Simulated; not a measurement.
The numbers below are computed, except where a source is named.
All-electron atom: the francium ion Fr32+ in [Kr] 4d10 4f9. Code: a radial shooting solver on a logarithmic mesh with Libxc functionals. Model: scalar-relativistic Kohn-Sham, BLYP, spin-polarised, spherical densities, point nucleus; open shells are filled with parallel spins first (spin-orbit coupling, left out, can overturn this in heavy ions). Some entries of the table are withheld. Estimate them.

orbital  occ.  eigenvalue (Ry)  r(max) (bohr)
1s down     1        -7534.527       0.008941
1s up       1        -7534.526       0.008941
2s up       1        -1442.768        0.05249
2s down     1        -1442.751        0.05248
2p up       3        -1231.312        0.04425
2p down     3        -1231.297        0.04425
3s up       1        -414.3670         0.1481
3s down     1        -413.9051         0.1480
3p up       3        -354.7294         0.1495
3p down     3        -354.2493         0.1494
3d up       5        -298.8763         0.1219
3d down     5        -298.5066         0.1218
4s up       1        -154.8316         0.3270
4s down     1        -154.1449         0.3272
4p up       3        -134.5954         0.3452
4p down     3        -133.9505         0.3454
4d up       5        -113.1145         0.3456
4d down     5        -112.4769         0.3459
4f up       7              (1)         0.2961
4f down     2              (2)         0.2967
5s up       0        -77.90457         0.6363
5s down     0        -77.57667         0.6377
5p up       0              (3)         0.6818
5p down     0              (4)         0.6836
5d up       0        -61.21789         0.7234
5d down     0        -60.97251         0.7261

Answer. 
(1) 4f up eigenvalue (Ry): -90.54097
(2) 4f down eigenvalue (Ry): -89.81967
(3) 5p up eigenvalue (Ry): -70.05258
(4) 5p down eigenvalue (Ry): -69.77032

Cost: the run behind this took 0.26 s of wall time on one thread (processor not recorded).
